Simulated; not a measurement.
Results of a calculation; reference values are marked as such.
All-electron atom: At XXXII in [Kr] 4d10 4f8. Code: a radial shooting solver on a logarithmic mesh with Libxc functionals. Model: scalar-relativistic Kohn-Sham, BLYP, spin-polarised, spherical densities, finite nucleus; open shells are filled with parallel spins first (spin-orbit coupling, left out, can overturn this in heavy ions); Fermi nuclear charge, rms radius 5.5391 fm.

Normalised radial functions P(r) = r R(r), r in bohr:

r,4p up
0.001999,0.0253
0.002865,0.0452
0.00414,0.0809
0.005934,0.1406
0.008505,0.2374
0.01229,0.3866
0.01761,0.5772
0.02545,0.7641
0.03648,0.8005
0.0527,0.4712
0.07554,-0.2927
0.1091,-1.0756
0.1564,-0.8765
0.226,0.6246
0.324,1.8717
0.4681,1.4954
0.6709,0.4875
0.9694,0.0516

4p up: eigenvalue -1722.8 eV, 2 radial nodes at r = 0.0670, 0.198 bohr, <r> = 0.373 bohr, 90 % of the charge inside 0.535 bohr.

Time and hardware: the run behind this took 0.21 s of wall time on one thread (processor not recorded).
